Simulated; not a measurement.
Values are calculated unless marked as measured or tabulated.
Ionisation ladder of cadmium, from Cd to Cd21+. Each ion is in the ground configuration listed by NIST, and IE = E(next ion) - E(this ion). Level of theory: scalar-relativistic Kohn-Sham, r2SCAN, spin-polarised, spherical densities, finite nucleus; open shells are filled with parallel spins first (spin-orbit coupling, left out, can overturn this in heavy ions); meta-GGA in the generalised Kohn-Sham scheme; Fermi nuclear charge, rms radius 4.6087 fm (a radial shooting solver on a logarithmic mesh with Libxc functionals).

species      configuration  E (hartree)  IE, Delta-SCF (eV)  -e(HOMO) (eV)     HOMO  <r> HOMO (bohr)  IE, NIST (eV)       kind  error (eV)
Cd           [Kr] 4d10 5s2  -5595.30391               8.856          5.849       5s             2.89          8.994       exp.      -0.138
Cd+          [Kr] 4d10 5s1  -5594.97848              17.115         13.715    5s up             2.63         16.908       exp.      +0.207
Cd2+             [Kr] 4d10  -5594.34951              38.073         30.750       4d             1.25          37.47       exp.      +0.605
Cd3+              [Kr] 4d9  -5592.95035              53.527         45.618  4d down             1.19             51     theory      +2.527
Cd4+              [Kr] 4d8  -5590.98326              70.016         61.626  4d down             1.15             68     theory      +2.116
Cd5+              [Kr] 4d7  -5588.41021              87.357         78.573  4d down             1.11             87     theory      +0.357
Cd6+              [Kr] 4d6  -5585.19990              105.36         96.287  4d down             1.08            105     theory        +0.4
Cd7+              [Kr] 4d5  -5581.32811              132.17         122.14    4d up             1.04            130     theory        +2.1
Cd8+              [Kr] 4d4  -5576.47093              152.73         142.37    4d up             1.02            150     theory        +2.7
Cd9+              [Kr] 4d3  -5570.85829              173.91         163.25    4d up            0.993            173     theory        +0.9
Cd10+             [Kr] 4d2  -5564.46707              195.65         184.74    4d up            0.970            195     theory        +0.7
Cd11+             [Kr] 4d1  -5557.27691              217.85         206.73    4d up            0.949            218     theory        -0.1
Cd12+                 [Kr]  -5549.27094              309.10         296.87       4p            0.857            305     theory        +4.1
Cd13+    [Ar] 3d10 4s2 4p5  -5537.91177              333.70         321.53  4p down            0.846            329     theory        +4.7
Cd14+    [Ar] 3d10 4s2 4p4  -5525.64856              357.85         345.99  4p down            0.835            358     theory        -0.2
Cd15+    [Ar] 3d10 4s2 4p3  -5512.49788              392.84         379.83    4p up            0.822            385     theory        +7.8
Cd16+    [Ar] 3d10 4s2 4p2  -5498.06136              418.99         406.07    4p up            0.812            421     theory        -2.0
Cd17+    [Ar] 3d10 4s2 4p1  -5482.66382              444.61         432.04    4p up            0.802          452.6  semi-emp.        -8.0
Cd18+        [Ar] 3d10 4s2  -5466.32487              516.06         504.70       4s            0.767            513     theory        +3.1
Cd19+        [Ar] 3d10 4s1  -5447.36008              547.24         535.75    4s up            0.759          546.2  semi-emp.        +1.0
Cd20+            [Ar] 3d10  -5427.24951              968.25         936.48       3d            0.325            963     theory        +5.2
Cd21+             [Ar] 3d9  -5391.66716              1033.2         1000.8  3d down            0.320           1026     theory        +7.2

Reference values: NIST Atomic Spectra Database (exp. = measured, semi-emp. = semi-empirical, theory = theoretical value adopted there). Errors are taken from the NIST values before rounding. The ionisation energy per charge of the ion left behind rises most, in proportion, at Cd20+ ([Ar] 3d10), from 27.362 to 46.107 eV. Against the entries that are not theoretical the mean signed error is -0.1 % and the largest -1.8 %. Open shells are spherical and high-spin; term and fine-structure splittings are not resolved.

Timing: 23 timed runs behind this took 0.13 to 0.22 s of wall time each (median 0.18 s), on one thread (processor not recorded).
